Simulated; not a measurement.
Valence configurations of Sg II (all share [Rn]). Calculated with a radial shooting solver on a logarithmic mesh with Libxc functionals: scalar-relativistic Kohn-Sham, PBE, spin-polarised, spherical densities, finite nucleus; open shells are filled with parallel spins first (spin-orbit coupling, left out, can overturn this in heavy ions); Fermi nuclear charge, rms radius 5.97 fm (estimated from 0.836 A^(1/3) + 0.57 fm). Energies are relative to 5f14 6d3 7s2; eigenvalues in eV for spin up.

valence	E (eV)	moment (Bohr magnetons)	e(5f)	e(6d)	e(7p)	e(7s)
5f14 6d3 7s2	0.000	3	-38.953	-12.561	-	-14.795
5f14 6d2 7s2 7p1	5.968	3	-42.686	-15.032	-8.496	-16.666
5f13.5 6d3.5 7s2	13.542	4	-41.977	-13.295	-	-15.135
5f14 6d3 7s1 7p1	5.689	5	-40.766	-14.284	-8.295	-16.336
5f13 6d3 7s2 7p1	35.300	5	-48.863	-16.628	-8.716	-17.384
5f12 6d3 7s2 7p2	78.323	7	-59.010	-20.782	-10.160	-19.865
5f13 6d3 7p3	50.744	7	-52.344	-19.541	-10.482	-
5f14 6d4 7s1	0.280	5	-37.179	-11.858	-	-14.493
5f13 6d4 7s2	28.023	5	-45.005	-14.012	-	-15.448
5f13.5 6d3 7s2 7p0.5	16.703	4	-43.874	-14.581	-7.957	-16.103

NIST lists [Rn] 5f14 6d3 7s2 as the ground configuration; this level of theory agrees among the configurations tried. The energies are those of spherical high-spin densities, not of single terms.

Run times: 10 timed runs behind this took 0.37 to 0.61 s of wall time each (median 0.42 s), on one thread (processor not recorded).
